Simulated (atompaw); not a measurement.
## How hard is this Ga (Z = 31) PAW (atompaw) potential?

atompaw 4.2.0.5 input, output lines left out:

```
Ga 31
GGA-PBE scalarrelativistic loggrid 1500 logderivrange -3 5 201
4 4 3 0 0 0
4 1 1
0 0 0
c
c
c
v
c
c
v
v
2
2.95 2.75 2.60 2.40
y
0.05
n
y
4.15
n
y
2.65
n
custom rrkj vanderbiltortho sinc
bessel
2.95
2.00
1.86
2.95
0.80
0.80
```

The pseudo-atom Hamiltonian at the reference potential is diagonalised in spherical Bessel functions j_l(qr) that vanish at 20 bohr, with q² up to the cutoff. All-electron valence levels (Ry): 4s -0.6577, 4p -0.1896, 3d -1.4078.

How do the lowest levels (Ry) of each channel move with the cutoff, and are there ghosts?

```csv
cutoff (Ry),s #1,s #2,p #1,p #2,d #1,f #1,Σ f·Δε (mRy)
8,-0.6577,-0.0280,-0.1890,0.0241,0.0468,0.1018,14544.7
18,-0.6577,-0.0281,-0.1895,0.0241,0.0459,0.1018,14535.2
35,-0.6577,-0.0281,-0.1896,0.0241,0.0440,0.1018,14516.1
55,-0.6577,-0.0281,-0.1896,0.0241,-0.0632,0.1018,13444.5
90,-0.6577,-0.0281,-0.1896,0.0241,-1.0179,0.1018,3897.6
140,-0.6577,-0.0281,-0.1896,0.0241,-1.3927,0.1018,149.5
230,-0.6577,-0.0281,-0.1896,0.0241,-1.4064,0.1018,12.0
400,-0.6577,-0.0281,-0.1896,0.0241,-1.4076,0.1018,0.0
```

Result: no extra level below or beside the all-electron valence levels (s, p, d, f tested); 10 mRy is reached at 260 Ry and 1 mRy at over 300 Ry.

Time and hardware: the atompaw run behind this needed 5.4 s of wall time on one thread (processor not recorded).
